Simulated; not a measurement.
Species: Es4+. Configuration: [Xe] 4f14 5d10 5f9 6s1 6p6 7p1 (not the ground configuration).

Method: scalar-relativistic Kohn-Sham, HCTH/407, spin-polarised, spherical densities, point nucleus; open shells are filled with parallel spins first (spin-orbit coupling, left out, can overturn this in heavy ions); computed with a radial shooting solver on a logarithmic mesh with Libxc functionals.

Energy parts (Ry):
total: -67683.4325
kinetic: 82669.8385
electron-nucleus: -173789.0876
Hartree: 24547.3671
exchange-correlation: -1111.5504

Orbitals (lengths in bohr, moments of r in powers of bohr; r(max) is where P^2 peaks):
orbital,occ.,eigenvalue (Ry),r(max)
1s up,1,-10245.41,0.007038
1s down,1,-10245.40,0.007038
2s up,1,-1976.177,0.04288
2s down,1,-1976.168,0.04288
2p up,3,-1593.217,0.03757
2p down,3,-1593.208,0.03757
3s up,1,-513.7991,0.1221
3s down,1,-513.7326,0.1221
3p up,3,-409.3949,0.1269
3p down,3,-409.3245,0.1269
3d up,5,-329.7548,0.1041
3d down,5,-329.6973,0.1041
4s up,1,-139.5143,0.2708
4s down,1,-139.4657,0.2709
4p up,3,-105.5340,0.2935
4p down,3,-105.4898,0.2935
4d up,5,-75.19024,0.2958
4d down,5,-75.14066,0.2959
4f up,7,-44.28911,0.2530
4f down,7,-44.21905,0.2531
5s up,1,-35.26797,0.5521
5s down,1,-35.06316,0.5515
5p up,3,-24.41152,0.6183
5p down,3,-24.15254,0.6173
5d up,5,-14.04745,0.6893
5d down,5,-13.73517,0.6870
5f up,7,-4.48228,0.8296
5f down,2,-4.14309,0.8244
6s up,1,-8.28601,1.141
6s down,0,-7.94731,1.145
6p up,3,-5.48499,1.354
6p down,3,-5.24582,1.372
6d up,0,-2.95249,1.745
6d down,0,-2.87107,1.798
7s up,0,-2.73387,2.513
7s down,0,-2.71564,2.605
7p up,1,-2.07158,3.111
7p down,0,-1.91732,2.984

The highest occupied level is 7p up at -28.185 eV. The configuration is held as typed, so some empty levels lie below it. Summed over all electrons, <r^2> = 53.33 bohr^2, which gives a Langevin (diamagnetic) susceptibility term of -42.2 x 10^-6 cm^3/mol. Spin moment in Bohr magnetons: 7.

Cost: the calculation behind this took 0.57 s of wall time on one thread (processor not recorded).
